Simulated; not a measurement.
Results of a calculation; reference values are marked as such.
The thorium ion Th10+, configuration [Hg]. Level of theory: Dirac Kohn-Sham, PBE, spin-unpolarised, spherical densities, finite nucleus; Fermi nuclear charge, rms radius 5.7848 fm (a radial shooting solver on a logarithmic mesh with Libxc functionals). Some entries of the table are withheld. Estimate them.

orbital,occ.,eigenvalue (eV),<1/r> (bohr^-1)
1s1/2,2,-109797.6,117.8
2s1/2,2,-20447.16,29.66
2p1/2,2,-19725.42,29.63
2p3/2,4,-16292.64,22.22
3s1/2,2,-5221.708,10.82
3p1/2,2,(1),10.73
3p3/2,4,(2),8.776
3d3/2,4,-3566.677,8.679
3d5/2,6,-3405.281,8.275
4s1/2,2,-1409.718,4.633
4p1/2,2,-1260.380,4.526
4p3/2,4,-1057.605,3.853
4d3/2,4,-816.6696,3.670
4d5/2,6,-779.1270,3.528
4f5/2,6,-463.1468,3.252
4f7/2,8,-453.5618,3.199
5s1/2,2,-409.3209,2.043
5p1/2,2,-352.1182,1.934
5p3/2,4,-305.0582,1.691
5d3/2,4,-220.2084,1.482
5d5/2,6,-213.0489,1.434
6s1/2,2,-160.9758,0.9576
6p1/2,0,(3),0.8883
6p3/2,0,(4),0.8055
7s1/2,0,-87.2016,0.5523

Answer. 
(1) 3p1/2 eigenvalue (eV): -4889.720
(2) 3p3/2 eigenvalue (eV): -4103.463
(3) 6p1/2 eigenvalue (eV): -141.4162
(4) 6p3/2 eigenvalue (eV): -129.6046

The calculation behind this needed 0.31 s of wall time on one thread (processor not recorded).
